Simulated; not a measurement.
`C[Se][AlH2]` + `C[NH][Hf]([Cl])([O]C)[N](C)C` → `[AlH2][SeH]` + `C[O][Hf]([Cl])([N](C)C)[N](C)C`  (redistribution)

Computed with an electronic-structure code on PBE0-D4/def2-TZVP structures; ΔE is electronic, products minus reactants. CBS: MP2 limit from def2 TZ/QZ plus the TZ coupled-cluster correction, frozen cores. Elements past krypton have def2 core potentials. For Hf, Se outer-core shells are correlated without core-valence functions, which leaves a few kJ/mol of doubt a bond. Scalar relativity is left out up to krypton. One conformer a species, not always the lowest.

`C[Se][AlH2]`:

```xyz
8

C     0.049    0.028   -1.445
Se    1.360    0.331   -0.014
Al    0.003   -0.019    1.809
H     0.407   -0.792   -2.064
H    -0.024    0.937   -2.037
H    -0.923   -0.222   -1.025
H    -1.513   -0.387    1.528
H     0.642    0.123    3.248
```

`C[NH][Hf]([Cl])([O]C)[N](C)C`:

```xyz
22

C    -2.340    1.527   -1.477
N    -1.338    0.494   -1.309
Hf   -0.540   -0.069    0.472
Cl   -2.303   -0.936    1.846
O     0.357    1.394    1.324
C     0.783    2.645    1.751
N     0.821   -1.493    0.032
C     0.273   -2.706   -0.532
C     2.246   -1.551    0.226
H    -1.984    2.367   -2.085
H    -3.261    1.145   -1.933
H    -2.626    1.939   -0.503
H    -1.060    0.098   -2.196
H     1.856    2.626    1.969
H     0.254    2.941    2.663
H     0.603    3.406    0.983
H    -0.816   -2.632   -0.646
H     0.468   -3.579    0.107
H     0.690   -2.916   -1.528
H     2.612   -0.619    0.661
H     2.530   -2.372    0.899
H     2.776   -1.710   -0.724
```

`[AlH2][SeH]`:

```xyz
5

Al    0.217   -0.639    0.199
Se   -1.150    0.892   -0.869
H    -0.178   -2.160    0.039
H     1.459   -0.119    1.025
H    -0.347    2.026   -0.393
```

`C[O][Hf]([Cl])([N](C)C)[N](C)C`:

Z-matrix (Å, degrees):
```
Hf
C 1 2.939
C 1 3.174 2 76.4
N 1 2.030 2 94.6 3 7.7
C 1 3.165 2 46.3 3 -112.3
O 1 1.917 2 135.0 3 -117.7
Cl 1 2.399 2 93.7 3 115.9
C 1 2.956 2 118.7 3 18.3
N 1 2.019 2 26.5 3 -111.0
H 2 1.100 1 125.8 3 30.9
H 2 1.098 1 72.6 3 -67.9
H 2 1.099 1 124.4 3 -166.7
H 3 1.100 1 122.8 2 -128.7
H 3 1.092 1 82.2 2 -22.7
H 3 1.100 1 123.4 2 83.7
H 5 1.100 1 123.9 2 73.4
H 5 1.099 1 122.1 2 -74.1
H 5 1.092 1 82.1 2 179.7
C 6 1.389 1 164.3 2 145.7
H 8 1.098 1 72.9 2 154.5
H 8 1.099 1 125.3 2 55.9
H 8 1.100 1 125.0 2 -106.2
H 19 1.096 6 111.1 1 -25.8
H 19 1.095 6 110.6 1 94.7
H 19 1.095 6 110.3 1 -145.8
```

```tsv
species	MP2/def2-SVP energy (Eh)
`C[Se][AlH2]`	-2682.61113
`C[NH][Hf]([Cl])([O]C)[N](C)C`	-851.04134
`[AlH2][SeH]`	-2643.47066
`C[O][Hf]([Cl])([N](C)C)[N](C)C`	-890.18592
```

(1) Work out ΔE.

Largest T1 diagnostic among the species: 0.014.

Answers

(1) ΔE = (-2643.47066) + (-890.18592) − (-2682.61113) − (-851.04134) = -0.00411 Eh = -10.8 kJ/mol. CCSD(T)/CBS gives +10.6 kJ/mol.

Leaving LDA and LC-ωPBE aside and taking each functional with its dispersion term where it has one, the values, not all of them listed here, spread over 5.5 kJ/mol, from CAM-B3LYP-D4 to B2PLYP. LDA lies −15.3 kJ/mol from PBE without D4. In def2-TZVPP, CCSD(T) changes the Hartree–Fock value by −8.4 kJ/mol (the triples alone add −1.1 kJ/mol) and MP2 changes it by −7.4 kJ/mol.

Wall-clock times of runs on species here (5 to 25 atoms): CCSD(T)/def2-SVP single point (4 runs), 0.85 to 22 s each on 2 to 4 threads, plus one NVIDIA H100 GPU for 2 of the runs; PBE0-D4/def2-TZVPP single point (4 runs), 1.4 to 18 s each on 2 to 4 threads, plus one NVIDIA H100 GPU for 2 of the runs; CAM-B3LYP-D4/def2-TZVPP single point (4 runs), 1.6 to 23 s each on 2 to 4 threads, plus one NVIDIA H100 GPU for 2 of the runs; LC-wPBE/def2-TZVPP single point (3 runs), 2.2 to 40 s each on 2 to 4 threads, plus one NVIDIA H100 GPU for 2 of the runs; PBE0-D4/def2-TZVP vibrational analysis (2 runs), 34 to 98 s each on 2 threads; PBE0-D4/def2-TZVP relaxation (4 runs), 8 s to 5.1 min each on 2 to 4 threads, plus one NVIDIA H100 GPU for 2 of the runs. The processor wasn't recorded. Some GPUs were shared with other jobs. The program was a development build.
